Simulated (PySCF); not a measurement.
**Spinor energies of Bk⁵⁹⁺ (berkelium, charge +59)**

Start: [Kr] 4d2; 4d3/2 filled at m_j = +1/2, +3/2. Calculated with PySCF 2.14 in an uncontracted even-tempered set (16 s from 10 bohr⁻², ratio 2.8; 14 p from 13 bohr⁻², ratio 2.8; 9 d from 13 bohr⁻², ratio 2.8; 3 f from 48 bohr⁻², ratio 3): generalised Hartree-Fock with the X2C-1e Hamiltonian and a Gaussian nucleus; one run each with spin-orbit coupling (SO) switched off, then screened by Boettger's factors.

```json
{"spinor shell": "1s1/2", "electrons": "2", "ε, spin-free (eV)": "-135855.7", "ε, screened SO (eV)": "-135739.3", "weight of nominal j (screened SO)": "1.000", "rms radius, screened SO (bohr)": "0.0141"}
{"spinor shell": "2s1/2", "electrons": "2", "ε, spin-free (eV)": "-28870.4", "ε, screened SO (eV)": "-28830.5", "weight of nominal j (screened SO)": "1.000", "rms radius, screened SO (bohr)": "0.0570"}
{"spinor shell": "2p1/2", "electrons": "2", "ε, spin-free (eV)": "-24226.9", "ε, screened SO (eV)": "-27954.7", "weight of nominal j (screened SO)": "1.000", "rms radius, screened SO (bohr)": "0.0475"}
{"spinor shell": "2p3/2", "electrons": "4", "ε, spin-free (eV)": "-24226.9", "ε, screened SO (eV)": "-22950.6", "weight of nominal j (screened SO)": "1.000", "rms radius, screened SO (bohr)": "0.0577"}
{"spinor shell": "3s1/2", "electrons": "2", "ε, spin-free (eV)": "-9906.5", "ε, screened SO (eV)": "-9891.3", "weight of nominal j (screened SO)": "1.000", "rms radius, screened SO (bohr)": "0.144"}
{"spinor shell": "3p1/2", "electrons": "2", "ε, spin-free (eV)": "-8602.4", "ε, screened SO (eV)": "-9502.7", "weight of nominal j (screened SO)": "1.000", "rms radius, screened SO (bohr)": "0.136"}
{"spinor shell": "3p3/2", "electrons": "4", "ε, spin-free (eV)": "-8602.4", "ε, screened SO (eV)": "-8279.5", "weight of nominal j (screened SO)": "1.000", "rms radius, screened SO (bohr)": "0.156"}
{"spinor shell": "3d3/2", "electrons": "4", "ε, spin-free (eV)": "-7559.2", "ε, screened SO (eV)": "-7700.3", "weight of nominal j (screened SO)": "1.000", "rms radius, screened SO (bohr)": "0.134"}
{"spinor shell": "3d5/2", "electrons": "6", "ε, spin-free (eV)": "-7559.2", "ε, screened SO (eV)": "-7452.8", "weight of nominal j (screened SO)": "1.000", "rms radius, screened SO (bohr)": "0.139"}
{"spinor shell": "4s1/2", "electrons": "2", "ε, spin-free (eV)": "-4613.9", "ε, screened SO (eV)": "-4608.2", "weight of nominal j (screened SO)": "1.000", "rms radius, screened SO (bohr)": "0.301"}
{"spinor shell": "4p1/2", "electrons": "2", "ε, spin-free (eV)": "-4140.1", "ε, screened SO (eV)": "-4445.4", "weight of nominal j (screened SO)": "1.000", "rms radius, screened SO (bohr)": "0.294"}
{"spinor shell": "4p3/2", "electrons": "4", "ε, spin-free (eV)": "-4140.1", "ε, screened SO (eV)": "-4028.5", "weight of nominal j (screened SO)": "1.000", "rms radius, screened SO (bohr)": "0.324"}
{"spinor shell": "4d3/2", "electrons": "2", "ε, spin-free (eV)": "-3753.1", "ε, screened SO (eV)": "-3797.4", "weight of nominal j (screened SO)": "1.000", "rms radius, screened SO (bohr)": "0.306"}
```

| quantity | spin-free | screened SO |
| --- | --- | --- |
| E (hartree) | -29234.08758 | -29361.39832 |
| M_J | 2 | 2 |
| ⟨J²⟩ | 8.001 | 6.003 |
| ⟨L²⟩ | 12.000 | 10.245 |
| ⟨S²⟩ | 2.000 | 1.744 |

Each row is a mean over spinors that exchange with the open shell spreads, by up to 24.685 eV (4p1/2).

Breit and QED terms are absent; they matter most for the inner s and p1/2 levels.

Densities and radii are taken from the X2C orbitals without a picture-change correction, which distorts them close to the nucleus.

Without spin-orbit coupling the j labels of p, d and f shells carry no meaning; the spin-free column gives the mean over the occupied spinors of each nl shell, and its ⟨J²⟩ belongs to a mixture of degenerate components.

Time and hardware: of two timed runs behind this, the shorter needed 10 s of wall time and the longer 25 s, on one thread of Arm Neoverse N1. The hosts were shared with other jobs. Work shared with other runs, such as the integrals, isn't counted.
